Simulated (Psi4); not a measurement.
BaF2 (SMILES [F][Ba][F]), singlet, geometry from GFN2-xTB (such geometries of metal compounds can be far from the true shape) (core potentials on Ba). Base run: Psi4 with PBE/def2-SV(P).

Psi4 was given this input:
```
memory 2 GB

molecule {
0 1
Ba    0.18650156    0.20127267    0.18654445
F    -0.80048008    0.58592680   -1.66796607
F    -0.35997410   -1.83829010    0.50724504
}

set {
  basis def2-sv(p)
}

energy('pbe')
print_variables()
```

Variants of this job, named by their change:

| change | ΔE vs base (eV) | <S^2> | SCF cycles | dipole (D) | outcome |
|---|---|---|---|---|---|
| base | 0.00 | 0.000 | 9 | 6.80 | converged |
| charge = 2; multiplicity = 1 | - | - | - | - | not converged |
| charge = -1; multiplicity = 2 | -0.38 | 0.750 | 10 | - | converged |
| charge = 0; multiplicity = 5 | 14.67 | 6.003 | 10 | 2.99 | converged |
| reference = unrestricted | 0.00 | 0.000 | 9 | 6.80 | converged |
| charge = 1; multiplicity = 4 | 18.69 | 3.753 | 10 | - | converged |
| charge = 1; multiplicity = 2 | 10.21 | 0.753 | 18 | - | converged |
| charge = 0; multiplicity = 3 | 5.58 | 2.002 | 17 | 0.30 | converged |

Open shells are given as the SCF converged; they aren't shown to be the lowest states, and a large step between rows can be another state.

All states are at the same geometry, so the differences are vertical. Another spin state of an ion may lie lower. Anions depend strongly on diffuse functions, and one that lies above the neutral species isn't bound at this level. A row whose <S^2> is well above S(S+1) is a mixture of spin states.
